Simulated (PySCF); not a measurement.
The isolated species Cu(THT)(OH) (`[OH][Cu]<-[S]1CCCC1`) is ionised with synchrotron light (hν = 3200.0 eV). Calculated photoelectron kinetic energies of its computed core levels, recoil neglected:

```json
{"line": "1", "kinetic energy (eV)": "2908.57"}
{"line": "2", "kinetic energy (eV)": "2908.53"}
{"line": "3", "kinetic energy (eV)": "2664.60"}
{"line": "4", "kinetic energy (eV)": "2262.45"}
{"line": "5", "kinetic energy (eV)": "2241.80"}
{"line": "6", "kinetic energy (eV)": "722.08"}
```

Computed with delta-SCF UKS SCAN, pcX-2 on the ionised atom (unc-x2c-TZVPall on a metal), pcseg-1 elsewhere, spin-free X2C (PySCF).

**Question.** Convert to binding energies and name the level and atom behind each line. Bonds: Cu1–S2, Cu1–O15, S2–C3, S2–C6, C3–C4, C4–C5, C5–C6. Hydrogens: H7, H8 on C3; H9, H10 on C4; H11, H12 on C5; H13, H14 on C6; H16 on O15.

**Answer.** Against the vacuum level, binding energy = hν − kinetic energy.

```tsv
line	binding energy (eV)	level	atoms	environment
1	291.43	C 1s	C4/C5	carbon bonded to 2 C and 2 H
2	291.47	C 1s	C3/C6	carbon bonded to C, S and 2 H
3	535.40	O 1s	O15	oxygen bonded to Cu and H
4	937.55	Cu 2p3/2	Cu1	copper bonded to O and S
5	958.20	Cu 2p1/2	Cu1	copper bonded to O and S
6	2477.92	S 1s	S2	sulfur bonded to 2 C and Cu
```

The 2 C 1s values lie within 0.04 eV of each other; Gaussian lines of 0.5 eV full width would blend them into one maximum.

**Question.** Which photon energy gives electrons from C 1s of C4/C5 a kinetic energy of 20 eV, and what is their de Broglie wavelength?

**Answer.** hν = 291.43 + 20 = 311.43 eV, recoil neglected; λ = 12.264 Å/√(E/eV) = 2.74 Å.

Other core shells, valence and Auger electrons aren't listed. Topologically equivalent atoms share the value of their first member; where this conformer doesn't relate them by symmetry, their own values could differ. Not every level is listed. The 2p values aren't plain energy differences: one relaxed spin-free 2p hole is combined with a matrix within the shell (ground-state 2p orbital-energy differences and spin–orbit coupling). 2p3/2, the mean of its two sublevels, lies a third of the splitting below the shell's mean and 2p1/2 two thirds above it; the statistical areas are 2:1. 2p1/2 minus 2p3/2 (ligand field included): Cu 20.65 eV. Satellites of the metal's 2p lines aren't described. Geometry: PBE0-D3(BJ)/def2-SVP; no solvent, vibrations or thermal averaging. Metal 2p energies of this one-determinant scheme are less reliable than its 1s energies.

The run took 2.6 min wall on one thread of an Arm Neoverse N1, shared host with 64 logical CPUs at a one-minute load of 60, and the process peaked at 0.83 GiB of memory.
